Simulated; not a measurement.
Starting geometry of a relaxation: [C(O)H]+, start shape: bent 150.

```xyz
3

C     -0.0693     0.0000    -0.2097
O      1.2085     0.0000     0.1327
H     -1.1392     0.0000     0.0770
```
Charge +1, spin multiplicity 1.

Q: Does this structure survive relaxation with PBE/6-31G, restricted, and what comes out?

A: After 7 energy evaluations the energy has fallen by 153.8 kJ/mol and the intended bonds are there, in a shape that is linear. The end point (C∞v): minimum.

Final distances C1–O2 1.140 Å, C1–H3 1.102 Å; angles at C1 180°.

Bonds are judged by distance (1.2 times the sum of covalent radii, 1.32 for bridging hydrogen, 1.5 where pieces are held stiffly; atoms across a flat four-ring of two O, N, S or halogen bridges, and doubly bridged s-block atoms, are not joined).
